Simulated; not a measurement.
A nudged elastic band was laid between two geometries of BF2HO + FH (7 atoms, charge 0, multiplicity 1).

Level of theory: RKS revPBE-D4/def2-SVP.

| Property | Result |
| --- | --- |
| movable images | 7 |
| climbing image | yes |
| spring | 5.0 eV/Å² |
| optimiser | quadratic models (default) |
| start path | through a guess of the saddle point |
| force threshold | 0.03 eV/Å |
| iteration limit | 60 |
| end points | relaxed |

Image 0:

```xyz
7
Properties=species:S:1:pos:R:3
B -0.056 -0.272 0.092
O -0.035 -0.300 1.471
H -0.936 -0.402 1.829
F 1.099 -0.204 -0.563
F -1.203 -0.380 -0.588
F 0.070 2.289 0.838
H 0.275 1.592 1.439
```

Image 8:

```xyz
7
Properties=species:S:1:pos:R:3
B 0.011 0.404 -0.118
O 0.048 0.013 1.691
H -0.831 -0.381 1.863
F 1.123 -0.215 -0.569
F -1.193 -0.160 -0.431
F 0.041 1.769 -0.040
H 0.015 0.892 2.121
```

Task: Which bonds break or form, and what moves?

Result: Bonds broken: F6–H7. Bonds formed: B1–F6, O2–H7. BF2HO + FH becomes BF3H2O.

Task: Give the energies along the band, and the barrier.

Result: It converged. The highest image is number 4 of 0 to 8, 0.43 eV above the first end and 0.88 eV above the last; the last end lies 0.44 eV below the first. A vibrational analysis at the climbing image gives one clearly imaginary mode, 805i cm⁻¹: a first-order saddle point. The orbitals stay closed-shell, which can raise the energy where a bond breaks towards radicals; this wasn't checked here.

```json
{"image": "0", "path coordinate (Å)": "0.00", "energy (eV)": "0.00", "F6–H7 (Å)": "0.94", "B1–F6 (Å)": "2.67", "O2–H7 (Å)": "1.92"}
{"image": "1", "path coordinate (Å)": "0.26", "energy (eV)": "0.01", "F6–H7 (Å)": "0.95", "B1–F6 (Å)": "2.46", "O2–H7 (Å)": "1.89"}
{"image": "2", "path coordinate (Å)": "0.53", "energy (eV)": "0.08", "F6–H7 (Å)": "0.96", "B1–F6 (Å)": "2.20", "O2–H7 (Å)": "1.75"}
{"image": "3", "path coordinate (Å)": "0.79", "energy (eV)": "0.27", "F6–H7 (Å)": "1.00", "B1–F6 (Å)": "1.92", "O2–H7 (Å)": "1.54"}
{"image": "4", "path coordinate (Å)": "1.06", "energy (eV)": "0.43", "F6–H7 (Å)": "1.13", "B1–F6 (Å)": "1.69", "O2–H7 (Å)": "1.29"}
{"image": "5", "path coordinate (Å)": "1.32", "energy (eV)": "0.17", "F6–H7 (Å)": "1.38", "B1–F6 (Å)": "1.53", "O2–H7 (Å)": "1.09"}
{"image": "6", "path coordinate (Å)": "1.57", "energy (eV)": "-0.22", "F6–H7 (Å)": "1.68", "B1–F6 (Å)": "1.43", "O2–H7 (Å)": "1.00"}
{"image": "7", "path coordinate (Å)": "1.83", "energy (eV)": "-0.40", "F6–H7 (Å)": "2.00", "B1–F6 (Å)": "1.38", "O2–H7 (Å)": "0.98"}
{"image": "8", "path coordinate (Å)": "2.09", "energy (eV)": "-0.44", "F6–H7 (Å)": "2.33", "B1–F6 (Å)": "1.37", "O2–H7 (Å)": "0.98"}
```

Task: What is the geometry of the highest image?

Result: 
```xyz
7
Properties=species:S:1:pos:R:3:forces:R:3
B 0.003 0.135 0.111 -0.01 0.00 0.00
O 0.014 -0.084 1.606 0.01 0.00 0.01
H -0.859 -0.408 1.901 0.00 0.01 0.00
F 1.142 -0.188 -0.520 0.00 0.01 0.01
F -1.183 -0.117 -0.486 0.00 0.00 0.00
F 0.068 1.783 0.468 0.00 0.01 0.00
H 0.028 1.200 1.437 0.00 -0.02 -0.01
```

Task: What are the harmonic wavenumbers there?

Result: 805i, 270, 355, 384, 441, 488, 631, 755, 916, 1012, 1196, 1241, 1403, 1953, 3709 cm⁻¹.

The band took 10 iterations and roughly 4 core-minutes.

Time of the run: 3.6 min on 1 thread of Arm Neoverse N1, with other jobs on the host, peak memory 0.14 GiB.
